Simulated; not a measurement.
The mean radii <r> (bohr) of the occupied orbitals of an atom or ion are listed with their occupations. Method: Dirac Kohn-Sham, BLYP, spin-unpolarised, spherical densities, point nucleus; computed with a radial shooting solver on a logarithmic mesh with Libxc functionals.

orbital  occ.      <r>
1s1/2       2  0.01364
2s1/2       2  0.05647
2p1/2       2  0.04574
2p3/2       4  0.05597
3s1/2       2   0.1467
3p1/2       2   0.1378
3p3/2       4   0.1559
3d3/2       4   0.1344
3d5/2       6   0.1397
4s1/2       2   0.3104
4p1/2       2   0.3074
4p3/2       4   0.3390
4d3/2       4   0.3306
4d5/2       6   0.3394
4f5/2       6   0.3157
4f7/2       2   0.3196

Name the element and its charge. Open shells, if any, fill j = l - 1/2 first.

Answer. Z = 92, uranium, charge +38: U38+ in [Kr] 4d10 4f8. The 1s radius gives Z: for a bare nucleus <r> = (2 gamma + 1)/(2Z) with gamma = sqrt(1 - (Z/c)^2), 0.01349 bohr for Z = 92, and screening makes it slightly larger (0.01364 here). The occupations add up to 54, and the charge is Z minus that.

Timing: the calculation behind this took 0.13 s of wall time on one thread (processor not recorded).
